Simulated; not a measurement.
Ta LXVII, configuration [He] 2s2 2p3.

Method: Dirac Kohn-Sham, XLYP, spin-unpolarised, spherical densities, point nucleus; open shells fill j = l - 1/2 first; computed with a radial shooting solver on a logarithmic mesh with Libxc functionals.

Energy parts (hartree):
part                       energy
total                  -9040.5178
kinetic                10684.5041
electron-nucleus      -20072.8540
Hartree                  449.8578
exchange-correlation    -102.0257

Orbitals (lengths in bohr, moments of r in powers of bohr; <r^-3> diverges for s and p1/2; r(90%) holds 90 % of the orbital's charge):
orbital  occ.  eigenvalue (hartree)  <r^-3>  r(90%)      <r>  <1/r>
1s1/2       2             -2726.845       -  0.0339  0.01862  85.61
2s1/2       2             -650.3897       -   0.118  0.07599  21.47
2p1/2       2             -638.3628       -   0.103  0.06259  21.36
2p3/2       1             -587.9364   16840   0.113  0.06989  18.08

The highest occupied level is 2p3/2 at -15998.6 eV. The density falls to 0.001 e/bohr^3 at r = 0.31 bohr. For comparison, the ionisation energy in NIST's Atomic Spectra Database is 16150 eV (theoretical). In exact Kohn-Sham theory the highest level is minus the ionisation energy, but local and semilocal functionals leave it too shallow, through self-interaction and a potential that decays too fast; potentials with the right tail come closer. Summed over all electrons, <r^2> = 0.03028 bohr^2, which gives a Langevin (diamagnetic) susceptibility term of -0.024 x 10^-6 cm^3/mol.

Beside tabulated values, note that spin-unpolarised runs miss the spin-polarisation part of the exchange energy of open shells.

Cost: the run behind this took 0.04 s (wall time) on one thread of Arm Neoverse V2. The host was shared with other jobs, which can slow a run.
